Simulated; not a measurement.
## What each rung costs, and what it gives

Saddle point of C2H11NSi, singlet (CH₇NSi ([CH3][NH][SiH3]) + CH₄ → CH₆Si ([CH3][SiH3]) + CH₅N ([CH3][NH2]); bonds formed: Si1–C8, N2–H7; bonds broken: Si1–N2, H7–C8), PBE0-D4/def2-TZVP structure:

Si1  (-0.985, -0.051, 0.838)
N2  (-0.051, -0.754, -0.617)
C3  (-0.285, -0.114, -1.909)
H4  (-1.198, 1.416, 0.824)
H5  (-2.339, -0.539, 0.347)
H6  (-0.863, -0.790, 2.118)
H7  (0.803, -0.303, 0.041)
C8  (1.283, 0.544, 1.267)
H9  (-0.099, -1.767, -0.673)
H10  (-1.331, -0.199, -2.211)
H11  (-0.034, 0.945, -1.820)
H12  (0.349, -0.555, -2.681)
H13  (2.036, -0.185, 1.598)
H14  (0.911, 1.023, 2.177)
H15  (1.803, 1.328, 0.701)
(Å)

Barriers are electronic and count from the start structure reached by relaxing down the imaginary mode.

Basis: as named in each row; cores frozen in the correlated methods. B3LYP uses VWN-RPA correlation. Extrapolation: Hartree–Fock as exp(−7.88 √X), correlation as X^−2.97.

Times are rough, for one single point on 8 threads of a shared host (Arm Neoverse V2).

The estimate by CCSD(T) at an estimated basis limit (MP2 extrapolated from triple and quadruple zeta, plus CCSD(T) − MP2 in triple zeta) is 2.658 eV.

```csv
method,basis,time (s),barrier (eV),method less estimate
HF,STO-3G,under 1,4.217,1.559
PBE-D4,STO-3G,under 1,2.471,-0.187
SPW92,def2-SVP,under 1,1.862,-0.796
B3LYP-D4,6-31G,under 1,2.572,-0.086
PBE-D4,def2-SVP,under 1,2.218,-0.439
PBE0-D4,def2-SVP,under 1,2.411,-0.247
SPW92,def2-TZVPP,under 1,1.935,-0.723
PBE-D4,def2-TZVPP,1,2.278,-0.380
BLYP-D4,def2-TZVPP,1,2.523,-0.135
B3LYP-D4,def2-TZVPP,1,2.652,-0.006
BHLYP-D4,def2-TZVPP,1,2.869,0.211
PBE0-D4,def2-TZVPP,2,2.450,-0.207
CAM-B3LYP-D4,def2-TZVPP,2,2.716,0.058
wB97M-V,def2-SVP,2,2.533,-0.125
r2SCAN-D4,def2-TZVPP,2,2.460,-0.198
r2SCAN0-D4,def2-TZVPP,2,2.564,-0.094
CCSD(T),def2-SVP,3,2.822,0.165
PBE-QIDH,def2-TZVPP,3,2.593,-0.065
B2PLYP,def2-TZVPP,3,2.727,0.069
RPA on PBE,def2-TZVPP,3,2.680,0.022
wB97X-V,def2-TZVPP,4,2.671,0.013
wB97M-V,def2-TZVPP,4,2.602,-0.056
B97M-V,def2-TZVPP,4,2.650,-0.008
MP2,def2-QZVPP,13,2.606,-0.052
CCSD(T),def2-TZVPP,89,2.667,0.009
```

All methods are single points on the PBE0-D4 structures.

No T1 diagnostic of these runs exceeds 0.011.

Labels in which every atom is bracketed show which atoms are joined, not bond orders.
